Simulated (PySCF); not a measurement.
Gas-phase reaction: BrF + CF₂ = CF₃Br

Computed with PySCF and rigid-rotor harmonic-oscillator thermochemistry at 1 bar. † marks an energy on the PBE0/def2-TZVP geometry and frequencies; other levels use their own. MP2 freezes the core. 6-31G* has spherical d functions here. All species are closed-shell singlets. B3LYP is the form with VWN-RPA correlation. Br: all electrons, no relativistic terms. MP2 isn't extrapolated to the basis-set limit; its ΔH°(298 K) is -452.1 kJ in def2-SVP and -430.8 kJ in def2-TZVPP. The harmonic model lacks anharmonicity and excited electronic states, which grow with temperature; levels with a mode under 35 cm⁻¹ are left out.

| level | ΔE electronic, kJ | ΔH°(298 K), kJ | ΔS°(298 K), J/K | ΔG°(1000 K), kJ |
|---|---|---|---|---|
| B3LYP/6-31G* | -429 | -418 | -172 | -248 |
| HF/6-31G* | -419 | -407 | -174 | -234 |
| M06-2X/def2-TZVP† | -428 | -417 | -172 | -247 |
| MP2/def2-SVP† | -463 | -452 | -172 | -282 |
| PBE/def2-SVP | -451 | -440 | -171 | -271 |
| PBE/def2-TZVP† | -409 | -399 | -172 | -229 |
| PBE0/def2-SVP† | -472 | -461 | -172 | -291 |
| LDA/def2-TZVP† | -483 | -472 | -172 | -302 |
| ωB97M-V/def2-TZVP† | -410 | -399 | -172 | -229 |
| ωB97X-V/def2-TZVP† | -418 | -407 | -172 | -237 |
ΔH° is lowest at LDA/def2-TZVP† and highest at PBE/def2-TZVP†. No reference value is set beside these.
